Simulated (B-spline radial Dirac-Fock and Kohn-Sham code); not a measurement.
Form factor and incoherent scattering function of Tm¹⁴⁺

System: thulium as Tm¹⁴⁺, configuration 1s2 2s2 2p6 3s2 3p6 3d10 4s2 4p6 4d10 4f9.

The computed values come from an atomic code on a B-spline grid: relativistic Hartree-Fock (Dirac-Fock) wave functions, averaged over the configuration. f₀ is the Fourier transform of the spherical electron density, S the Waller-Hartree incoherent function, and s = sin θ/λ. The electron scattering factor follows from the Mott-Bethe formula f_e = 0.023934 Å⁻¹·(Z − f₀)/s².

```csv
s (Å⁻¹),f₀,S,f_e (Å)
0,55.000,0.000,–
0.03,54.928,0.059,374.212
0.04,54.873,0.104,211.326
0.05,54.801,0.163,135.932
0.07,54.612,0.317,70.279
0.09,54.361,0.520,43.256
0.12,53.873,0.912,25.143
0.15,53.256,1.400,16.747
0.2,51.967,2.399,10.192
0.26,50.043,3.837,6.712
0.33,47.394,5.724,4.749
0.43,43.147,8.573,3.346
0.56,37.432,12.193,2.409
0.72,31.022,16.246,1.753
0.94,24.331,21.102,1.210
1.21,19.336,26.213,0.812
1.57,15.777,31.734,0.517
2.04,12.611,36.812,0.324
2.65,9.091,41.061,0.204
3.43,6.282,44.638,0.128
4.45,4.765,47.723,0.078
5.76,3.671,50.219,0.047
7.47,2.489,52.045,0.029
```

f₀ starts at the number of electrons, 55, and has fallen to half at s ≈ 0.84 Å⁻¹. The sum of ⟨r²⟩ over the electrons is 10.82 bohr². For an ion f_e diverges as s goes to zero, because of the net charge.
